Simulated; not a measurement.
Reactions of `C=C[SiH](C)F`.

Computed with an electronic-structure code on PBE0-D4/def2-TZVP structures; ΔE is electronic, products minus reactants. CCSD(T)/CBS is the MP2 limit (def2-TZVPP, def2-QZVPP) plus CCSD(T) − MP2 in def2-TZVPP, frozen cores. This one scheme is used for every species. One conformer a species, not always the lowest.

Order these by ΔE at CCSD(T)/CBS, lowest first. (An estimate is asked.)
A. `C=C[SiH](C)F` + `CCOCN` → `C[SiH](F)CN` + `C=COCC`
B. `C=C[SiH](C)F` + `O[SiH](O)O[SiH3]` → `C=C[SiH](F)O[SiH3]` + `C[SiH](O)O`
C. `C=C[SiH](C)F` + HCl → `C=C[SiH](F)Cl` + CH₄
D. `C=C[SiH](C)F` + `[SiH3]OC([SiH3])S` → `C=C[SiH](C)S` + `FC([SiH3])O[SiH3]`
E. `C=C[SiH](C)F` + `BOCF` → `BO[SiH](F)C=C` + `CCF`
F. `C=C[SiH](C)F` + `C=C(F)B[SiH3]` → `C[SiH](F)B[SiH3]` + `C=CC(=C)F`

E (-126.6 kJ/mol), C (-106.7 kJ/mol), B (+5.3 kJ/mol), A (+13.8 kJ/mol), F (+55.9 kJ/mol), D (+107.0 kJ/mol).

Largest T1 diagnostic: 0.013, for `C=C(F)B[SiH3]`.

Wall times of runs on species here: PBE0-D4/def2-TZVP vibrational analysis (14 runs), 1.5 s to 6.3 min each. They ran on 2 to 4 threads of various AMD EPYC, Arm Neoverse and Intel Xeon processors (where recorded), plus one NVIDIA H100 GPU for one of the runs. Some shared hosts and GPUs; development build.
